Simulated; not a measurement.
C4+, configuration 1s1 2s1 (not the ground configuration).

Method: non-relativistic Kohn-Sham, PBE, spin-polarised, spherical densities, point nucleus; open shells are filled with parallel spins first; computed with a radial shooting solver on a logarithmic mesh with Libxc functionals.

Energy parts (eV):
| part | energy |
|---|---|
| total | -582.587 |
| kinetic | 582.216 |
| electron-nucleus | -1193.237 |
| Hartree | 92.951 |
| exchange-correlation | -64.518 |

Orbitals (lengths in bohr, moments of r in powers of bohr):
1s up: occ. 1; eigenvalue (eV) -422.2472; <1/r> 5.972
2s up: occ. 1; eigenvalue (eV) -85.2291; <1/r> 1.336

The highest occupied level is 2s up at -85.229 eV. The density falls to 0.001 e/bohr^3 at r = 2.21 bohr. Summed over all electrons, <r^2> = 1.496 bohr^2, which gives a Langevin (diamagnetic) susceptibility term of -1.19 x 10^-6 cm^3/mol. Virial ratio -V/T = 2.00064. The electron density at the nucleus is 75.5 e/bohr^3.

Timing: the run behind this took 0.03 s (wall time) on one thread of Arm Neoverse V2. The host was shared with other jobs.
